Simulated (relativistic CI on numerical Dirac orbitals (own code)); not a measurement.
**Line list: Electric-dipole lines, No LXXXV**

Calculated at this level of theory: Dirac-Coulomb-Breit CI, separate exchange-only KLI orbitals for each configuration, QED by a radiative potential, unscaled Slater integrals (own radial code, finite nucleus).

Configurations in the expansion (outside the closed core [Ne]): 3s²3p⁶, 3s²3p⁵3d, 3s3p⁶3d, 3s²3p⁵4s, 3s²3p⁵4p, 3s²3p⁵4d, 3s²3p⁵4f, 3s3p⁶4s, 3s3p⁶4p, 3p⁶3d4p, 3s3p⁶4d, 3s3p⁶4f, 3s²3p⁵5s, 3s²3p⁵5p, 3s²3p⁵5d, 3s²3p⁵5f, 3s²3p⁵5g, 3s3p⁶5s, 3s²3p⁵6s, 3s²3p⁵6p, 3s3p⁶5p, 3s²3p⁵6d, 3p⁶3d², 3p⁵3d³, 3p⁵3d²4s, 3p⁵3d²4p, 3p⁵3d²4d, 3p⁵3d²4f, 3p⁶3d4s, 3p⁵3d4s², 3p⁵3d4s4p, 3p⁵3d4s4d, 3p⁵3d4s4f. Double excitations out of closed p, d and f shells are left out; levels of such configurations are missing from the list, as are those of other unlisted configurations, and high levels can miss mixing partners. These lack a partner that the ground configuration has and come out too high: 3s²3p⁵5s, 3s²3p⁵5p, 3s²3p⁵5d, 3s²3p⁵5f, 3s²3p⁵5g.

| λ vac (Å) | Lower | Upper | A (s⁻¹) | gf | Branching (%) |
| --- | --- | --- | --- | --- | --- |
| 2.0787 | 3s²3p⁶ ¹S0 [1] | 3s²3p⁵4d ¹P°1 [67] | 8.44e+14 | 1.64e+00 | 99.9 |
| 2.1618 | 3s²3p⁵3d ³F°2 [10] | 3s²3p⁵4f ³G3 [170] | 8.38e+14 | 4.11e+00 | 93.8 |
| 2.1652 | 3s3p⁶3d ³D1 [14] | 3s3p⁶4f ³F°2 [193] | 7.45e+14 | 2.62e+00 | 77.3 |
| 2.1669 | 3s²3p⁵3d ³P°1 [3] | 3s²3p⁵4f ³D2 [91] | 5.17e+14 | 1.82e+00 | 57.0 |
| 2.1682 | 3s3p⁶3d ³D2 [15] | 3s3p⁶4f ³F°3 [194] | 8.07e+14 | 3.98e+00 | 83.7 |
| 2.1684 | 3s²3p⁵3d ³D°2 [5] | 3s²3p⁵4f ³F3 [93] | 6.66e+14 | 3.29e+00 | 74.4 |
| 2.1687 | 3s²3p⁵3d ³F°3 [4] | 3s²3p⁵4f ³G4 [90] | 8.31e+14 | 5.27e+00 | 93.6 |
| 2.1802 | 3s²3p⁵3d ³D°1 [11] | 3s²3p⁵4f ³F2 [173] | 7.27e+14 | 2.59e+00 | 82.6 |
| 2.2783 | 3s²3p⁵3d ³P°2 [12] | 3s²3p⁵4f ³D3 [176] | 8.11e+14 | 4.42e+00 | 95.0 |
| 2.2801 | 3s²3p⁵3d ³F°3 [13] | 3s²3p⁵4f ³G4 [178] | 8.43e+14 | 5.91e+00 | 100.0 |
| 2.2806 | 3s3p⁶3d ³D3 [16] | 3s3p⁶4f ³F°4 [199] | 8.30e+14 | 5.82e+00 | 89.8 |
| 2.2820 | 3s²3p⁵3d ³F°4 [6] | 3s²3p⁵4f ³G5 [105] | 8.40e+14 | 7.22e+00 | 100.0 |
| 2.2825 | 3s²3p⁵3d ¹D°2 [7] | 3s²3p⁵4f ¹F3 [108] | 7.00e+14 | 3.83e+00 | 81.9 |
| 2.2863 | 3s²3p⁵3d ³D°3 [8] | 3s²3p⁵4f ³F4 [109] | 7.52e+14 | 5.31e+00 | 89.2 |
| 2.2867 | 3s3p⁶3d ¹D2 [17] | 3s3p⁶4f ¹F°3 [200] | 7.99e+14 | 4.38e+00 | 87.5 |
| 2.3028 | 3s²3p⁵3d ¹P°1 [9] | 3s²3p⁵4f ¹D2 [110] | 6.77e+14 | 2.69e+00 | 80.8 |
| 5.3605 | 3s²3p⁵4f ³G5 [105] | 3s²3p⁵5g ³H°6 [217] | 2.32e+14 | 1.30e+01 | 97.8 |
| 5.7084 | 3s²3p⁶ ¹S0 [1] | 3s²3p⁵3d ³D°1 [11] | 5.94e+13 | 8.71e-01 | 99.9 |
| 5.8594 | 3s²3p⁵3d ³F°3 [4] | 3s3p⁶3d ³D2 [15] | 6.93e+13 | 1.78e+00 | 70.2 |
| 5.8627 | 3s²3p⁵3d ³F°4 [6] | 3s3p⁶3d ³D3 [16] | 6.34e+13 | 2.29e+00 | 64.9 |

Terms are leading LS components. Brackets give the number of a level in order of energy, since labels repeat. The list gives strong lines, with weight on those to low levels, without lines whose two gauges differ by over a factor of 2.5, among the lowest 400 of 2050 levels, so that lines to higher ones, which can be the strongest, are missing. Levels whose partners in the same complex of configurations lie outside the list can be far off, and so can their lines. Rates are taken at the computed energies, electric ones in the length gauge.

At this charge energies of transitions that change n are usually good to better than 1 %, and those within a shell (Δn = 0) to a few per cent.

Question: From the table, what is the radiative lifetime of 3s²3p⁵4d ¹P°1?

Answer: The listed rates from this level add up to about 8.44e+14 s⁻¹, 100 % of its decay; with all channels τ = 1.18e-15 s.

LS names give the leading component of a level, which can be under half, so a name can repeat, a term be missing and a line seem to break the LS rules.

The run behind this needed 4.7 s (wall time) on one thread of Arm Neoverse V1. The host was shared, so the time is rough.
